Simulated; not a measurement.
Computed order of ionisation of rhenium. At each step one electron was removed from each of the four highest sub-shells of the ion before, moves of one valence electron (up to charge 6) and the configuration listed by NIST were tried, and the lowest configuration was kept. All-electron calculation, non-relativistic Kohn-Sham, PBE, spin-polarised, spherical densities, point nucleus. Program: a radial shooting solver on a logarithmic mesh with Libxc functionals. Open shells are filled with parallel spins first.

| species | lowest configuration found | NIST configuration | margin to the next tried (eV) | IE (eV) | NIST IE (eV) | kind |
|---|---|---|---|---|---|---|
| Re | [Xe] 4f14 5d6 6s1 | [Xe] 4f14 5d5 6s2 lies 0.514 eV higher | 0.514 | 7.158 | 7.834 | exp. |
| Re+ | [Xe] 4f14 5d5 6s1 | same | 0.239 | 15.060 | 16.6 | semi-emp. |
| Re2+ | [Xe] 4f14 5d5 | same | 5.508 | 29.180 | 27 | theory |
| Re3+ | [Xe] 4f14 5d4 | same | 8.457 | 41.548 | 39 | theory |
| Re4+ | [Xe] 4f14 5d3 | same | 11.615 | 54.808 | 52 | theory |
| Re5+ | [Xe] 4f14 5d2 | same | 14.916 | 68.807 | 67 | theory |
| Re6+ | [Xe] 4f14 5d1 | same | 18.309 | 83.420 | 82.71 | semi-emp. |
| Re7+ | [Xe] 4f14 | same | 42.779 | 143.60 | 144.4 | semi-emp. |
| Re8+ | [Kr] 4d10 4f14 5s2 5p5 | same | 19.598 | 161.74 | 165 | theory |
| Re9+ | [Kr] 4d10 4f14 5s2 5p4 | same | 23.153 | 180.10 | 187 | theory |
| Re10+ | [Kr] 4d10 4f14 5s2 5p3 | same | 27.073 | 203.52 | 208 | theory |
| Re11+ | [Kr] 4d10 4f14 5s2 5p2 | same | 24.383 | 223.02 | 236 | theory |
| Re12+ | [Kr] 4d10 4f14 5s2 5p1 | [Kr] 4d10 4f13 5s2 5p2 lies 30.830 eV higher | 26.229 | 242.65 | 268 | theory |
| Re13+ | [Kr] 4d10 4f14 5s2 | same | 28.349 | 293.14 | 291 | theory |

Reference values: NIST Atomic Spectra Database (exp. = measured, semi-emp. = semi-empirical, theory = theoretical value adopted there). Relativity is left out here, which matters for elements this heavy. Open shells are spherical and high-spin; term and fine-structure splittings are not resolved.

Run times: 15 timed runs behind this took 0.14 to 0.18 s of wall time each (median 0.16 s), on one thread (processor not recorded).
